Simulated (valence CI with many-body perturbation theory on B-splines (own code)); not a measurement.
Energy levels of Mc⁶⁶⁺

Computed by configuration interaction combined with many-body perturbation theory (CI+MBPT): three valence electrons over a frozen Dirac-Fock core [Kr] 4d10, a basis of 8 s, 8 p, 9 d, 9 f, 6 g, 3 h, 2 i functions for each j, with the one-electron correlation potential Σ1, the two-electron term Σ2, the three-electron term Σ3, Breit, model QED; selected CI, second order for the rest, scaled by the run's own slope (own B-spline code, finite nucleus).

No measured spectrum was set against this ion. As an estimate, large intervals hold to a few tenths of a per cent, small ones and those within an open d or f shell to about a per cent. Core correlation moves these levels by up to 13000 cm⁻¹, and in measured spectra 5 to 20 % of such shifts remained as error; rates that hang on mixing are uncertain with them. Only levels of the ground parity were solved; by the run's estimate the other parity begins above the list, which can be wrong where configurations are misplaced. The start configuration was taken from a lighter ion of the sequence.

Levels 1 to 41 of 41, with energies above the lowest level, (4f5/2^3) J=9/2. "Leading %" is the weight of the configuration and term that name the level; weights of strongly mixed levels are sums over their largest components and can fall short. In the jj column 3d3/2^4 stands for four electrons in 3d with j = 3/2. Lifetimes count E1, E2, E3, M1 and M2 decay at the calculated energies, and are blank where another channel may lead or the interval is too uncertain; long ones can be off by a factor of two.

```
No.  Configuration  Term     J  E (cm⁻¹)  Leading %             Leading jj  Second component  Lifetime
  1            4f3   4I°   9/2         0         53         4f5/2^3 (99 %)      37 % 4f3 2H°          
  2            4f3   2D°   3/2     86388         46         4f5/2^3 (99 %)      29 % 4f3 4F°          
  3            4f3   2F°   5/2    143640         41         4f5/2^3 (99 %)      36 % 4f3 4G°   26.8 ms
  4            4f3   4I°  11/2    396950         84  4f5/2^2 4f7/2 (100 %)      15 % 4f3 2H°    582 ns
  5            4f3   2G°   9/2    438980         35   4f5/2^2 4f7/2 (99 %)      34 % 4f3 4I°   1.02 μs
  6            4f3   2K°  13/2    472480         62   4f5/2^2 4f7/2 (98 %)      23 % 4f3 4I°    223 μs
  7            4f3   4F°   5/2    474550         62  4f5/2^2 4f7/2 (100 %)      24 % 4f3 2D°   1.02 μs
  8            4f3   2G°   7/2    477770         54  4f5/2^2 4f7/2 (100 %)      24 % 4f3 4G°   3.59 μs
  9            4f3   4F°   3/2    478070         33  4f5/2^2 4f7/2 (100 %)      33 % 4f3 4S°   1.08 μs
 10            4f3   2L°  15/2    510010         55   4f5/2^2 4f7/2 (99 %)      37 % 4f3 2K°   3.12 ms
 11            4f3   4G°   7/2    520540         54   4f5/2^2 4f7/2 (99 %)      22 % 4f3 2F°    829 ns
 12            4f3   4D°   5/2    541240         38   4f5/2^2 4f7/2 (99 %)      30 % 4f3 2D°    906 ns
 13            4f3   4D°   1/2    541890         67  4f5/2^2 4f7/2 (100 %)      33 % 4f3 2P°   1.33 μs
 14            4f3   4D°   3/2    542600         41   4f5/2^2 4f7/2 (99 %)      38 % 4f3 2D°          
 15            4f3   2I°  11/2    544280         45   4f5/2^2 4f7/2 (99 %)      43 % 4f3 2H°   24.5 μs
 16            4f3   2H°   9/2    582580         40   4f5/2^2 4f7/2 (97 %)      35 % 4f3 2G°   49.6 μs
 17            4f3   2F°   7/2    719500         48   4f5/2^2 4f7/2 (95 %)      29 % 4f3 4D°   7.07 μs
 18            4f3   4I°  13/2    824690         76   4f5/2 4f7/2^2 (99 %)      22 % 4f3 2K°    378 ns
 19            4f3   2H°   9/2    871660         41  4f5/2 4f7/2^2 (100 %)      36 % 4f3 4F°    463 ns
 20            4f3   4I°  15/2    882910         44   4f5/2 4f7/2^2 (97 %)      37 % 4f3 2L°    820 ns
 21            4f3   2H°  11/2    884010         61   4f5/2 4f7/2^2 (99 %)      22 % 4f3 4G°    808 ns
 22            4f3   4F°   7/2    887850         53  4f5/2 4f7/2^2 (100 %)      39 % 4f3 2G°    495 ns
 23            4f3   4S°   3/2    900500         43  4f5/2 4f7/2^2 (100 %)      28 % 4f3 2D°    493 ns
 24            4f3   4G°   9/2    926300         55   4f5/2 4f7/2^2 (99 %)      26 % 4f3 2H°    508 ns
 25            4f3   2D°   5/2    926740         65   4f5/2 4f7/2^2 (99 %)      24 % 4f3 4F°    796 ns
 26            4f3   2P°   1/2    948340         67  4f5/2 4f7/2^2 (100 %)      33 % 4f3 4D°    787 ns
 27            4f3   2I°  11/2    949640         40   4f5/2 4f7/2^2 (99 %)      31 % 4f3 2H°    928 ns
 28            4f3   2I°  13/2    952400         83  4f5/2 4f7/2^2 (100 %)      17 % 4f3 2K°   1.42 μs
 29            4f3   2L°  17/2    961390        100  4f5/2 4f7/2^2 (100 %)                            
 30            4f3   2D°   3/2    973520         45   4f5/2 4f7/2^2 (99 %)      42 % 4f3 4D°    450 ns
 31            4f3   2F°   5/2    987460         46  4f5/2 4f7/2^2 (100 %)      29 % 4f3 4D°    385 ns
 32            4f3   4D°   7/2   1001900         48   4f5/2 4f7/2^2 (95 %)      27 % 4f3 2F°    661 ns
 33            4f3   2G°   9/2   1037500         67   4f5/2 4f7/2^2 (98 %)      28 % 4f3 2H°   1.23 μs
 34            4f3   2G°   7/2   1071600         49   4f5/2 4f7/2^2 (97 %)      41 % 4f3 2F°   1.13 μs
 35            4f3   2F°   5/2   1177400         73   4f5/2 4f7/2^2 (94 %)      20 % 4f3 2D°    790 ns
 36            4f3   4I°  15/2   1274800         48         4f7/2^3 (98 %)      44 % 4f3 2K°    382 ns
 37            4f3   2G°   9/2   1317200         49         4f7/2^3 (99 %)      28 % 4f3 4F°    371 ns
 38            4f3   2H°  11/2   1346200         50         4f7/2^3 (99 %)      36 % 4f3 4G°    370 ns
 39            4f3   2D°   3/2   1353900         42        4f7/2^3 (100 %)      39 % 4f3 2P°    362 ns
 40            4f3   2D°   5/2   1441600         44         4f7/2^3 (94 %)      38 % 4f3 2F°    361 ns
 41            4f3   2F°   7/2   1488200         60         4f7/2^3 (97 %)      20 % 4f3 2G°    298 ns
```

The ionisation energy to 4f2 3H_4 of the next ion comes out as 4529.8 eV. All 41 levels together are meant to be complete up to 1547800 cm⁻¹.

Time and hardware: the run behind this took 78 s of wall time on one thread of Intel Xeon at 2.3 GHz. The host was shared with other jobs, which can slow a run.
